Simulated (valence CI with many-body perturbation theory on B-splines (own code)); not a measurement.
# Hyperfine factors and g values of No97+

Computed by relativistic CI+MBPT: three valence electrons over a frozen Dirac-Fock core [He], radial functions for each j: 11 s, 11 p, 9 d, 7 f, 5 g, 2 h, 1 i, with the one-electron correlation potential Σ1, the two-electron term Σ2, the three-electron term Σ3, Breit, model QED; selected CI, second order for the rest (own B-spline code, finite nucleus).

The last digits are not significant, and no measured levels were compared; by estimate large intervals hold to a few tenths of a per cent, small ones and those within an open d or f shell to about a per cent.

A/g_I is the dipole constant over the nuclear g factor μ/I (μ in nuclear magnetons, uniformly magnetised nucleus), B/Q the quadrupole constant per barn. Both hold the static response of the core; the bare values leave it out. Large factors of s and p1/2 electrons are usually good to 5 to 10 %; those of open d and f shells near neutrality can be off by tens of per cent, and small factors of p3/2, d and f electrons come from cancelling terms and can be off by a factor of two or in sign, in half-filled shells by more. B is blank for J = 1/2, where it vanishes, and for nearly pure S terms. Energies count from the lowest level.

Levels are named by their leading jj configuration (3d3/2^4 stands for four electrons in 3d with j = 3/2), which in mixed levels can hold well under half, so a name can repeat and another be missing. Letters in brackets count levels of one name in rising energy.

| Level | E (eV) | g | A/g_I (MHz) | A/g_I bare | B/Q (MHz/b) | B/Q bare |
| --- | --- | --- | --- | --- | --- | --- |
| (2s^2 2p1/2) J=1/2 | 0 | 0.556 | 4.97e+07 | 4.96e+07 |  |  |
| (2s 2p1/2^2) J=1/2 | 486 | 1.918 | 1.34e+08 | 1.32e+08 |  |  |
| (2s^2 2p3/2) J=3/2 | 6885 | 1.262 | 2480000 | 2530000 | 5300000 | 5310000 |
| (2s 2p1/2 2p3/2) J=3/2 [a] | 7223 | 1.574 | 2.87e+07 | 2.84e+07 | 4130000 | 4130000 |
| (2s 2p1/2 2p3/2) J=5/2 | 7264 | 1.251 | 3.83e+07 | 3.80e+07 | 4980000 | 4990000 |
| (2s 2p1/2 2p3/2) J=3/2 [b] | 7391 | 0.940 | 38100 | 227000 | 2450000 | 2450000 |
| (2s 2p1/2 2p3/2) J=1/2 | 7394 | 1.275 | -5.72e+07 | -5.66e+07 |  |  |
| (2p1/2^2 2p3/2) J=3/2 | 7882 | 1.266 | 2340000 | 2450000 | 5200000 | 5210000 |
| (2s 2p3/2^2) J=5/2 | 14131 | 1.384 | 2.89e+07 | 2.87e+07 | 302000 | 303000 |
| (2s 2p3/2^2) J=1/2 | 14307 | 1.883 | 1.35e+08 | 1.33e+08 |  |  |
| (2s 2p3/2^2) J=3/2 | 14308 | 1.135 | -2.40e+07 | -2.37e+07 | -248000 | -248000 |
| (2p1/2 2p3/2^2) J=3/2 | 14682 | 1.403 | -7180000 | -7010000 | 122000 | 123000 |
| (2p1/2 2p3/2^2) J=5/2 | 14698 | 1.121 | 1.19e+07 | 1.20e+07 | -10400 | -10400 |
| (2p1/2 2p3/2^2) J=1/2 | 14798 | 0.555 | 5.01e+07 | 4.99e+07 |  |  |
| (2p3/2^3) J=3/2 | 21648 | 1.258 | 2380000 | 2490000 | -5350000 | -5360000 |
| (2s^2 3s) J=1/2 | 23693 | 1.956 | 3.96e+07 | 3.93e+07 |  |  |
| (2s^2 3p1/2) J=1/2 | 23842 | 0.628 | 1.55e+07 | 1.54e+07 |  |  |
| (2s 2p1/2 3s) J=1/2 [a] | 24012 | 2.342 | 8.04e+07 | 7.96e+07 |  |  |
| (2s 2p1/2 3s) J=3/2 | 24045 | 1.473 | 7.47e+07 | 7.41e+07 | -199000 | -199000 |
| (2s 2p1/2 3s) J=1/2 [b] | 24106 | 0.595 | 6.87e+07 | 6.84e+07 |  |  |
| (2s 2p1/2 3p1/2) J=1/2 [a] | 24135 | 0.212 | -3900000 | -3620000 |  |  |
| (2s 2p1/2 3p1/2) J=3/2 | 24167 | 1.027 | 6.68e+07 | 6.63e+07 | -187000 | -187000 |
| (2s 2p1/2 3p1/2) J=1/2 [b] | 24260 | 1.844 | 1.37e+08 | 1.36e+08 |  |  |
| (2p1/2^2 3s) J=1/2 | 24574 | 1.959 | 3.90e+07 | 3.87e+07 |  |  |
| (2p1/2^2 3p1/2) J=1/2 | 24684 | 0.620 | 1.57e+07 | 1.56e+07 |  |  |
| (2s^2 3p3/2) J=3/2 | 25877 | 1.302 | 778000 | 798000 | 1750000 | 1750000 |
| (2s^2 3d3/2) J=3/2 | 25959 | 0.768 | 493000 | 493000 | 344000 | 345000 |
| (2s 2p1/2 3p3/2) J=3/2 [a] | 26195 | 1.375 | 5650000 | 5610000 | 1720000 | 1730000 |
| (2s 2p1/2 3p3/2) J=5/2 | 26231 | 1.273 | 3.73e+07 | 3.70e+07 | 1550000 | 1550000 |
| (2s 2p1/2 3p3/2) J=3/2 [b] | 26241 | 1.208 | 2.03e+07 | 2.02e+07 | 513000 | 514000 |
| (2s 2p1/2 3p3/2) J=1/2 | 26245 | 1.348 | -6.03e+07 | -5.98e+07 |  |  |
| (2s 2p1/2 3d3/2) J=3/2 [a] | 26263 | 0.582 | -9660000 | -9510000 | 328000 | 329000 |
| (2s 2p1/2 3d3/2) J=5/2 | 26299 | 0.956 | 3.73e+07 | 3.70e+07 | 153000 | 155000 |
| (2s 2p1/2 3d3/2) J=3/2 [b] | 26319 | 1.082 | 3.50e+07 | 3.47e+07 | 221000 | 222000 |
| (2s 2p1/2 3d3/2) J=1/2 | 26325 | 0.458 | -6.09e+07 | -6.04e+07 |  |  |
| (2s^2 3d5/2) J=5/2 | 26423 | 1.171 | 307000 | 306000 | 352000 | 354000 |
| (2s 2p1/2 3d5/2) J=5/2 [a] | 26732 | 1.280 | 7610000 | 7510000 | 339000 | 340000 |
| (2p1/2^2 3p3/2) J=3/2 | 26734 | 1.280 | -3430000 | -3370000 | 1560000 | 1560000 |
| (2s 2p1/2 3d5/2) J=7/2 | 26767 | 1.188 | 2.66e+07 | 2.64e+07 | 138000 | 139000 |
| (2s 2p1/2 3d5/2) J=5/2 [b] | 26783 | 1.065 | 3310000 | 3320000 | 412000 | 413000 |

The run behind this needed 99 s of wall time on one thread of Arm Neoverse V2. The host was shared with other jobs.
